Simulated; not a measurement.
## Nudged elastic band run: CH3BBrClO

input.yaml

```yaml
crystal:
  periodic: [false, false, false]
  atoms:
    - { symbol: B, position_ang: [-0.497739, -1.076395, 0.551312] }
    - { symbol: Br, position_ang: [1.211741, -1.557455, 1.317123] }
    - { symbol: O, position_ang: [-0.672661, 0.013216, -0.187962] }
    - { symbol: C, position_ang: [0.283058, 0.98882, -0.55281] }
    - { symbol: H, position_ang: [1.271154, 0.767967, -0.1278] }
    - { symbol: Cl, position_ang: [-1.880859, -2.119318, 0.84163] }
    - { symbol: H, position_ang: [-0.06444, 1.965718, -0.193672] }
    - { symbol: H, position_ang: [0.349746, 1.017446, -1.647821] }
basis:
  gaussian: { orbitals: def2-SVP }
hamiltonian:
  xc: r2scanh
neb:
  order_check: false
  images: 7
  f_tol: 0.03
  max_iterations: 60
  final_atoms:
    - { symbol: B, position_ang: [-0.94505823, -0.15568366, -0.01319629] }
    - { symbol: Br, position_ang: [2.58535316, -1.28995386, 0.80626047] }
    - { symbol: O, position_ang: [-1.18705332, 0.01450113, -1.29870499] }
    - { symbol: C, position_ang: [-0.33103734, 1.07954801, -0.61985879] }
    - { symbol: H, position_ang: [1.36084656, -1.4830166, 1.50566897] }
    - { symbol: Cl, position_ang: [-1.35004224, -1.30795369, 1.21713523] }
    - { symbol: H, position_ang: [-0.82791374, 2.05403673, -0.59812294] }
    - { symbol: H, position_ang: [0.69490515, 1.08852094, -0.99918168] }
  initial_path:
    images:
      - { positions_ang: [[-0.497739, -1.076395, 0.551312], [1.211741, -1.557455, 1.317123], [-0.672661, 0.013216, -0.187962], [0.283058, 0.98882, -0.55281], [1.271154, 0.767967, -0.1278], [-1.880859, -2.119318, 0.84163], [-0.06444, 1.965718, -0.193672], [0.349746, 1.017446, -1.647821]] }
      - { positions_ang: [[-0.50448183, -1.02338495, 0.4547876], [1.31650614, -1.53910013, 1.22838314], [-0.63155425, -0.08773001, -0.40521335], [0.23118147, 0.93612289, -0.53713534], [1.20426973, 0.6612904, 0.01471577], [-1.84166367, -1.86318339, 0.96090596], [-0.21165622, 1.84328344, -0.16757952], [0.43739862, 1.07270074, -1.54886427]] }
      - { positions_ang: [[-0.51122466, -0.9703749, 0.35826321], [1.42127129, -1.52074525, 1.13964328], [-0.59044751, -0.18867603, -0.6224647], [0.17930495, 0.88342579, -0.52146067], [1.13738546, 0.55461381, 0.15723155], [-1.80246834, -1.60704879, 1.08018192], [-0.35887243, 1.72084889, -0.14148704], [0.52505125, 1.12795549, -1.44990753]] }
      - { positions_ang: [[-0.51796749, -0.91736486, 0.26173881], [1.52603643, -1.50239038, 1.05090342], [-0.54934076, -0.28962204, -0.83971606], [0.12742842, 0.83072868, -0.50578601], [1.07050119, 0.44793721, 0.29974732], [-1.76327302, -1.35091418, 1.19945788], [-0.50608865, 1.59841433, -0.11539456], [0.61270387, 1.18321023, -1.3509508]] }
      - { positions_ang: [[-0.52471032, -0.86435481, 0.16521442], [1.63080158, -1.4840355, 0.96216355], [-0.50823401, -0.39056805, -1.05696741], [0.07555189, 0.77803157, -0.49011134], [1.00361692, 0.34126061, 0.44226309], [-1.72407769, -1.09477957, 1.31873383], [-0.65330486, 1.47597978, -0.08930208], [0.70035649, 1.23846498, -1.25199407]] }
      - { positions_ang: [[-0.6297973, -0.68718702, 0.12061174], [1.86943947, -1.43551509, 0.92318778], [-0.67793884, -0.28930075, -1.1174018], [-0.02609541, 0.85341068, -0.52254821], [1.09292433, -0.11480869, 0.70811456], [-1.63056882, -1.1480731, 1.29333418], [-0.69695708, 1.62049402, -0.21650729], [0.69899366, 1.20097897, -1.18879097]] }
      - { positions_ang: [[-0.73488428, -0.51001923, 0.07600907], [2.10807737, -1.38699468, 0.88421201], [-0.84764367, -0.18803346, -1.1778362], [-0.12774272, 0.92878979, -0.55498507], [1.18223174, -0.57087799, 0.97396603], [-1.53705996, -1.20136663, 1.26793453], [-0.7406093, 1.76500825, -0.34371251], [0.69763082, 1.16349296, -1.12558787]] }
      - { positions_ang: [[-0.83997126, -0.33285145, 0.03140639], [2.34671526, -1.33847427, 0.84523624], [-1.01734849, -0.08676616, -1.23827059], [-0.22939003, 1.0041689, -0.58742193], [1.27153915, -1.02694729, 1.2398175], [-1.4435511, -1.25466016, 1.24253488], [-0.78426152, 1.90952249, -0.47091772], [0.69626799, 1.12600695, -1.06238477]] }
      - { positions_ang: [[-0.94505823, -0.15568366, -0.01319629], [2.58535316, -1.28995386, 0.80626047], [-1.18705332, 0.01450113, -1.29870499], [-0.33103734, 1.07954801, -0.61985879], [1.36084656, -1.4830166, 1.50566897], [-1.35004224, -1.30795369, 1.21713523], [-0.82791374, 2.05403673, -0.59812294], [0.69490515, 1.08852094, -0.99918168]] }
```

Command:

```bash
$ dft run input.yaml --threads 4 --pin off --max-ram 5120MiB --backend cpu --events-out ev --progress --plain --runs-dir out
```

Output, in part (warnings, iteration lines, the closing report on the highest movable image, with atoms numbered from 0):

```
NEB end point (image 0): max|allowed force component| = 1.028e-2 eV/Å (the criterion of neb.relax_end_points is 1.000e-2)
NEB end point (image 8): max|allowed force component| = 1.883e-2 eV/Å (the criterion of neb.relax_end_points is 1.000e-2)
NEB iter   1: max|band force component| = 1.065e1 eV/Å  barrier→ = 4.4870 eV  barrier← = 1.8856 eV  Δτ_max = 0.2000 Å  (238 SCF iters)
NEB iter   2: max|band force component| = 3.137e0 eV/Å  barrier→ = 3.4572 eV  barrier← = 0.8559 eV  Δτ_max = 0.2000 Å  (214 SCF iters)
NEB iter   3: max|band force component| = 1.460e0 eV/Å  barrier→ = 3.0505 eV  barrier← = 0.4491 eV  Δτ_max = 0.2000 Å  (210 SCF iters)
NEB iter   4: max|band force component| = 1.550e0 eV/Å  barrier→ = 3.4229 eV  barrier← = 0.8216 eV  Δτ_max = 0.1002 Å  (208 SCF iters)
NEB iter   5: max|band force component| = 6.873e-1 eV/Å  barrier→ = 3.2682 eV  barrier← = 0.6669 eV  Δτ_max = 0.1810 Å  (204 SCF iters)
NEB iter   6: max|band force component| = 9.825e-1 eV/Å  barrier→ = 3.0295 eV  barrier← = 0.4282 eV  CI = image 4  Δτ_max = 0.1787 Å  (206 SCF iters)
NEB iter   7: max|band force component| = 6.740e-1 eV/Å  barrier→ = 3.2502 eV  barrier← = 0.6489 eV  CI = image 4  Δτ_max = 0.1514 Å  (211 SCF iters)
NEB iter   8: max|band force component| = 2.622e-1 eV/Å  barrier→ = 3.2223 eV  barrier← = 0.6210 eV  CI = image 4  Δτ_max = 0.0805 Å  (205 SCF iters)
NEB iter   9: max|band force component| = 2.294e-1 eV/Å  barrier→ = 3.2124 eV  barrier← = 0.6111 eV  CI = image 4  Δτ_max = 0.0809 Å  (206 SCF iters)
NEB iter  10: max|band force component| = 1.321e-1 eV/Å  barrier→ = 3.2091 eV  barrier← = 0.6078 eV  CI = image 4  Δτ_max = 0.0482 Å  (210 SCF iters)
NEB iter  11: max|band force component| = 8.158e-2 eV/Å  barrier→ = 3.2079 eV  barrier← = 0.6065 eV  CI = image 4  Δτ_max = 0.1952 Å  (211 SCF iters)
NEB iter  12: max|band force component| = 6.329e-1 eV/Å  barrier→ = 3.2076 eV  barrier← = 0.6063 eV  CI = image 4  Δτ_max = 0.0780 Å  (210 SCF iters)
NEB iter  13: max|band force component| = 7.005e-2 eV/Å  barrier→ = 3.2076 eV  barrier← = 0.6063 eV  CI = image 4  Δτ_max = 0.0072 Å  (204 SCF iters)
NEB iter  14: max|band force component| = 3.076e-2 eV/Å  barrier→ = 3.2076 eV  barrier← = 0.6063 eV  CI = image 4  Δτ_max = 0.0034 Å  (169 SCF iters)
NEB iter  15: max|band force component| = 1.330e-2 eV/Å  barrier→ = 3.2076 eV  barrier← = 0.6063 eV  CI = image 4  Δτ_max = 0.0000 Å  (343 SCF iters)
Total energy: -86359.81069173 eV, -3173.6645061388 hartree
Atom 0 at    -0.504072    -0.566511     0.175792 Å, force     0.002278     0.001668     0.000283 eV/Å
Atom 1 at     1.732373    -1.386378     0.790751 Å, force     0.000303     0.000091    -0.001183 eV/Å
Atom 2 at    -0.637952    -0.376501    -1.147833 Å, force     0.002357     0.002414     0.002049 eV/Å
Atom 3 at    -0.067887     0.802084    -0.502863 Å, force    -0.002262    -0.006562    -0.000930 eV/Å
Atom 4 at     0.906609    -0.020478     0.584828 Å, force    -0.003668     0.000997    -0.000722 eV/Å
Atom 5 at    -1.579461    -1.165126     1.406618 Å, force    -0.000394     0.000764    -0.000425 eV/Å
Atom 6 at    -0.767453     1.641665    -0.408390 Å, force     0.000751     0.000273     0.001142 eV/Å
Atom 7 at     0.917843     1.071246    -0.898902 Å, force     0.000636     0.000354    -0.000215 eV/Å
Dipole moment:     0.049453     0.475663     0.016778 e Å
```

The run converged. Neighbouring images differ by up to 2.3 eV, so the band resolves the path poorly. A vibrational analysis at the climbing image gives one clearly imaginary mode, 674i cm⁻¹: a first-order saddle point. The orbitals stay closed-shell, which can raise the energy where a bond breaks towards radicals; this wasn't checked here.

Final band (atoms are numbered from 1 in the order of the input):

```json
{"image": "0", "path coordinate (Å)": "0.00", "energy (eV)": "0.00", "B1–Br2 (Å)": "1.93", "C4–H5 (Å)": "1.10", "B1–C4 (Å)": "2.47"}
{"image": "1", "path coordinate (Å)": "1.12", "energy (eV)": "0.08", "B1–Br2 (Å)": "1.93", "C4–H5 (Å)": "1.10", "B1–C4 (Å)": "2.43"}
{"image": "2", "path coordinate (Å)": "2.24", "energy (eV)": "0.14", "B1–Br2 (Å)": "1.93", "C4–H5 (Å)": "1.10", "B1–C4 (Å)": "2.42"}
{"image": "3", "path coordinate (Å)": "3.36", "energy (eV)": "0.86", "B1–Br2 (Å)": "1.97", "C4–H5 (Å)": "1.11", "B1–C4 (Å)": "2.12"}
{"image": "4", "path coordinate (Å)": "4.48", "energy (eV)": "3.21", "B1–Br2 (Å)": "2.46", "C4–H5 (Å)": "1.68", "B1–C4 (Å)": "1.59"}
{"image": "5", "path coordinate (Å)": "5.17", "energy (eV)": "2.81", "B1–Br2 (Å)": "3.07", "C4–H5 (Å)": "2.16", "B1–C4 (Å)": "1.53"}
{"image": "6", "path coordinate (Å)": "5.87", "energy (eV)": "2.65", "B1–Br2 (Å)": "3.57", "C4–H5 (Å)": "2.72", "B1–C4 (Å)": "1.52"}
{"image": "7", "path coordinate (Å)": "6.56", "energy (eV)": "2.62", "B1–Br2 (Å)": "3.70", "C4–H5 (Å)": "3.30", "B1–C4 (Å)": "1.51"}
{"image": "8", "path coordinate (Å)": "7.25", "energy (eV)": "2.60", "B1–Br2 (Å)": "3.80", "C4–H5 (Å)": "3.73", "B1–C4 (Å)": "1.51"}
```

Time of the run: 7.9 min on 4 threads of Arm Neoverse N1, with other jobs on the host, peak memory 0.31 GiB.
